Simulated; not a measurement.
Q: Coulomb parameter of the 4d shell of neutral technetium in the model configuration [Kr] 4d5.5 5s1.5, as a second difference U = [E(n + 0.5) + E(n - 0.5) - 2 E(n)] / (0.5)^2 with all orbitals relaxed. "Bare": the charge of the atom changes with n. "Screened": the 5s shell takes up the change at fixed total charge, which measures U(4d,4d) + U(5s,5s) - 2 U(4d,5s). Calculated with a radial shooting solver on a logarithmic mesh with Libxc functionals: Dirac Kohn-Sham, LDA (Slater exchange, Perdew-Wang correlation), spin-unpolarised, spherical densities, point nucleus; open shells are shared between the two j in proportion to 2j + 1. Estimate both.

A: U(bare) = 8.828 eV, U(screened by 5s) = 1.314 eV. The step up makes a negative ion, whose loosely bound charge lowers the bare value.

Time and hardware: 5 timed runs behind this took 0.13 to 0.15 s of wall time each (median 0.15 s), on one thread (processor not recorded).
